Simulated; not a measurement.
All-electron atom: Mc I in [Rn] 5f14 6d10 7s2 7p3 (a chosen configuration; the ground configuration is not known). Method: Dirac Kohn-Sham, LDA (Slater exchange, Perdew-Wang correlation), spin-unpolarised, spherical densities, finite nucleus; open shells are shared between the two j in proportion to 2j + 1; Fermi nuclear charge, rms radius 6.1 fm; computed with a radial shooting solver on a logarithmic mesh with Libxc functionals.

Normalised radial functions P(r) = r R(r) (large component), r in bohr:

r,7s1/2,7p1/2,7p3/2
0.0009797,0.0662,0.0187,0.0010
0.001159,0.0705,0.0211,0.0013
0.00136,0.0743,0.0236,0.0017
0.001596,0.0778,0.0264,0.0022
0.001888,0.0808,0.0298,0.0030
0.002216,0.0827,0.0334,0.0039
0.0026,0.0835,0.0374,0.0051
0.003051,0.0828,0.0420,0.0066
0.003609,0.0800,0.0474,0.0087
0.004236,0.0749,0.0530,0.0112
0.004971,0.0669,0.0592,0.0143
0.00588,0.0551,0.0662,0.0183
0.0069,0.0401,0.0731,0.0230
0.008097,0.0215,0.0799,0.0285
0.009502,-0.0006,0.0861,0.0348
0.01124,-0.0268,0.0914,0.0422
0.01319,-0.0530,0.0940,0.0495
0.01548,-0.0784,0.0932,0.0566
0.01831,-0.1007,0.0871,0.0628
0.02149,-0.1137,0.0747,0.0662
0.02522,-0.1143,0.0545,0.0656
0.02959,-0.0988,0.0263,0.0593
0.03501,-0.0628,-0.0112,0.0450
0.04108,-0.0113,-0.0512,0.0233
0.04821,0.0507,-0.0894,-0.0053
0.05703,0.1135,-0.1187,-0.0391
0.06692,0.1534,-0.1261,-0.0685
0.07853,0.1559,-0.1050,-0.0867
0.09216,0.1097,-0.0528,-0.0852
0.109,0.0125,0.0276,-0.0565
0.1279,-0.1010,0.1082,-0.0056
0.1501,-0.1918,0.1633,0.0558
0.1776,-0.2122,0.1624,0.1074
0.2084,-0.1332,0.0918,0.1194
0.2446,0.0245,-0.0311,0.0807
0.287,0.1961,-0.1603,-0.0018
0.3395,0.2944,-0.2356,-0.1018
0.3984,0.2414,-0.2011,-0.1630
0.4676,0.0474,-0.0606,-0.1534
0.5531,-0.2182,0.1441,-0.0603
0.6491,-0.4024,0.3055,0.0752
0.7617,-0.4190,0.3569,0.2004
0.8939,-0.2431,0.2657,0.2616
1.057,0.0862,0.0417,0.2256
1.241,0.4274,-0.2280,0.1013
1.456,0.6918,-0.4779,-0.0779
1.723,0.8224,-0.6584,-0.2772
2.021,0.8027,-0.7273,-0.4373
2.372,0.6800,-0.7018,-0.5432
2.784,0.5082,-0.6072,-0.5863
3.293,0.3286,-0.4695,-0.5686
3.864,0.1909,-0.3332,-0.5052
4.535,0.0969,-0.2139,-0.4134
5.364,0.0404,-0.1193,-0.3055
6.295,0.0147,-0.0602,-0.2082
7.387,0.0044,-0.0263,-0.1278
8.669,0.0010,-0.0097,-0.0697
10.26,0.0002,-0.0028,-0.0320
12.03,0.0000,-0.0007,-0.0131

7s1/2: eigenvalue -18.293 eV, 6 radial nodes at r = 0.00946, 0.0423, 0.111, 0.239, 0.482, 1.02 bohr, <r> = 2.07 bohr, 90 % of the charge inside 2.99 bohr. 7p1/2: eigenvalue -8.764 eV, 5 radial nodes at r = 0.0334, 0.103, 0.236, 0.492, 1.08 bohr, <r> = 2.50 bohr, 90 % of the charge inside 3.72 bohr. 7p3/2: eigenvalue -3.521 eV, 5 radial nodes at r = 0.0469, 0.130, 0.286, 0.596, 1.36 bohr, <r> = 3.60 bohr, 90 % of the charge inside 5.46 bohr.

Cost: the run behind this needed 0.26 s of wall time on one thread (processor not recorded).
